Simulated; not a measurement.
Which method gave which barrier?

Saddle point of C$_{2}$H$_{8}$InN, singlet (C₂H₈InN ([CH3][In]([CH3])[NH2]) → CH₄InN ([CH3][In][NH]) + CH₄; bonds formed: C2–H4; bonds broken: In1–C2, N3–H4), PBE0-D4/def2-TZVP structure:

```xyz
12
angstrom
In -0.5804 0.4450 -0.4888
C 0.5772 -1.5090 0.5801
N -1.5046 -1.1625 -1.0592
H -0.5307 -1.6214 -0.2627
C 0.3134 2.2918 0.0343
H 0.4952 -1.1213 1.6021
H 1.5743 -1.2716 0.1925
H 0.5544 -2.6009 0.6810
H -2.3134 -1.2725 -1.6629
H 0.2614 2.4218 1.1155
H 1.3581 2.2848 -0.2768
H -0.2052 3.1156 -0.4551
```

Basis: def2-TZVPP, with def2-QZVPP for the basis limit; cores frozen in the correlated methods. Filled d shells of the heavier atoms are correlated. Core potentials replace the inner electrons of the atoms past krypton. The def2 sets are not built for correlating such inner shells, so the correlated values are less sure here. B3LYP uses VWN-RPA correlation. Extrapolation: Hartree–Fock as exp(−7.88 √X), correlation as X^−2.97. Four methods, as single points on the PBE0-D4 structures, gave these electronic barriers from the start structure: 2.711, 2.978, 3.062, 3.904 eV.

The methods were, in alphabetical order, B3LYP-D4, BLYP-D4, CCSD(T), HF. Which gave which? (A judgement: the text doesn't fix the answer.)

By the calculation: BLYP-D4 2.711; B3LYP-D4 2.978; CCSD(T) 3.062; HF 3.904 eV. For comparison, CCSD(T) at an estimated basis limit (MP2 extrapolated from triple and quadruple zeta, plus CCSD(T) − MP2 in triple zeta) gives 3.017 eV.

T1 diagnostic: at most 0.023. The restricted Hartree–Fock reference is unstable towards an unrestricted one at one or more of these structures.

Labels in which every atom is bracketed show which atoms are joined, not bond orders.

For scale, one of the runs: CCSD(T)/def2-TZVPP, 255 basis functions, launched by `dft run in.yaml --threads 8 --pin off --events-out ev --progress --plain --max-ram 19148MiB`. Hardware: 8 CPU threads of an Arm Neoverse V2, shared host. Wall time 110 s; peak host memory 6.3 GiB.
